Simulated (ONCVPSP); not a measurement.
**thorium, ONCV: configuration errors across variants**

Th (Z = 90), optimised norm-conserving Vanderbilt (ONCV), made with ONCVPSP 4.0.1 (PBE, scalar-relativistic). Core [Xe] 4f14 5d10, reference 6s2 6p6 6d2 7s1.5 7p0.5. Waves: 6s+7s: rc 2.90 bohr, ncon 5, nbas 9, qcut 3.5 1/bohr, 3 projectors, debl 1 Ha; 6p+7p: rc 2.80 bohr, ncon 4, nbas 9, qcut 4.6 1/bohr, 2 projectors; 6d: rc 3.90 bohr, ncon 4, nbas 9, qcut 3.4 1/bohr, 2 projectors, debl 3.9 Ha; f scattering state at 0.28 Ha: rc 3.80 bohr, ncon 3, nbas 6, qcut 2.8 1/bohr, 2 projectors, debl 3.1 Ha. Local part: polynomial inside 2.30 bohr (lpopt 4, dvloc0 6 Ha). Core correction: Teter function, fcfact 2.75, rcfact 1.45.

In the f channel the program set the typed energies aside and used -0.164, 2.936 Ha.

All-electron excitation energies from the reference (eV): (1) 6s2 6p6 6d2 7s2 7p0 -1.605; (2) 6s2 6p6 6d2 7s1 7p0 5.281; (3) 6s2 6p6 6d2 7s0 7p0 17.465; (4) 5f1 6s2 6p6 6d2 7s0 7p0 6.351.

Errors AE − PS in meV (a dash: test not solved or not reliable):

```csv
change,(1),(2),(3),(4),bound ghosts,GHOST(+) flags above zero
base,+0.1,-0.1,+3.3,+1118,none,d
"core correction Teter function, fcfact 1.4, rcfact 1.45",+0.2,0.0,+5.4,+1121,none,d
"core correction Teter function, fcfact 2.2, rcfact 1.45",+0.1,0.0,+4.1,+1118,none,d
"core correction Teter function, fcfact 3.9, rcfact 1.45",0.0,-0.2,+1.8,+1116,none,d
"core correction Teter function, fcfact 4.9, rcfact 1.45",-0.1,-0.3,+0.6,+1113,none,d
"core correction Teter function, fcfact 5.8, rcfact 1.45",-0.1,-0.4,-0.4,+1110,none,d
"core correction Teter function, fcfact 6.6, rcfact 1.45",-0.2,-0.4,-1.2,+1108,none,d
"core correction Teter function, fcfact 7.5, rcfact 1.45",-0.2,-0.5,-2.2,+1105,none,d
```

(1) Give the same row for: core correction Teter function, fcfact 3, rcfact 1.45.

## Answers

(1) 0.0, -0.1, +3.0, +1116; bound ghosts: none; GHOST(+) flags above zero: d.

Time and hardware: 9 timed runs behind this took 9 to 11 s of wall time each (median 9.8 s), on one thread (processor not recorded).
